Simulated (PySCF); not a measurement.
**What settings do to a single point of Lu(mal)3**

The sound run of Lu(mal)3 (singlet in the valence; each metal's 4f electrons, 14 of them, lie in its core potential, out of spins and levels) uses PySCF 2.14.0, RKS BP86, Lu lcecp-1-SVP with ECP60, O def2-SVP, C def2-SVP, H def2-SVP; non-relativistic Hamiltonian with scalar-relativistic core potentials where named; density fitting; no spin-orbit coupling, grid (50, 194), threshold 1e-8 Eh and 55 cycles, at the relaxed geometry:

```xyz
25

Lu    0.0000    0.0000    0.0000
O     1.7426   -0.6732    1.2349
O     1.7426    0.6732   -1.2349
C     3.0089   -0.5943    1.0879
C     3.0088    0.5943   -1.0879
C     3.6835    0.0000    0.0000
H     3.6344   -1.0405    1.9002
H     3.6344    1.0405   -1.9002
H     4.7834    0.0000    0.0000
O    -0.2883    1.8458    1.2349
O    -1.4543    1.1725   -1.2349
C    -0.9898    2.9029    1.0879
C    -2.0191    2.3086   -1.0879
C    -1.8418    3.1900    0.0000
H    -0.9162    3.6677    1.9002
H    -2.7183    2.6272   -1.9002
H    -2.3917    4.1425    0.0000
O    -1.4543   -1.1725    1.2349
O    -0.2883   -1.8458   -1.2349
C    -2.0191   -2.3086    1.0879
C    -0.9898   -2.9029   -1.0879
C    -1.8417   -3.1900    0.0000
H    -2.7183   -2.6273    1.9002
H    -0.9161   -3.6677   -1.9002
H    -2.3917   -4.1426    0.0000
```

There Lu1 has a Mulliken charge of 1.03 e and the dipole about the centre of mass is 0.00 D. Each run below changes one thing and starts from free metal ions and neutral atoms unless it says otherwise; with 55 cycles, smearing, a level shift and second-order steps follow where DIIS fails, and their cycles count. Energy shifts count from the sound run. On f atoms grids over 110 angular points are at least (60, 302).

| change | outcome | cycles | energy shift (eV) | largest force component (eV/Å) | charge on Lu1 (e) | dipole about the centre of mass (D) |
| --- | --- | --- | --- | --- | --- | --- |
| threshold 1e-06 | converged | 9 | 0.0000 | 0.01 | 1.03 | 0.01 |
| start from a density of up to 30 smeared cycles (not counted) | converged | 9 | 0.0000 | 0.01 | 1.03 | 0.00 |
| all coordinates × 1.12 | converged | 13 | 10.32 | 5.02 | 1.18 | 0.00 |
| cycle limit 3 | not converged | 3 | – | – | – | – |

**Question.** How does the run with this change end: charge changed by -3, spin kept, limit 84 cycles?

**Answer.** outcome refused.

Forces carry noise of the integration grid, about 0.01 to 0.03 eV/Å.

An lcecp potential fixes the number of 4f electrons, so in runs with it no electron can move into or out of that shell.

Time and hardware: 6 of the runs behind this (PySCF; inputs of 25 atoms; 1 unconverged or failed) lasted 8.5 s to 5.3 min of wall time each (median 37 s), on 8 threads of Arm Neoverse V1. The hosts were shared with other jobs, which can slow a run.
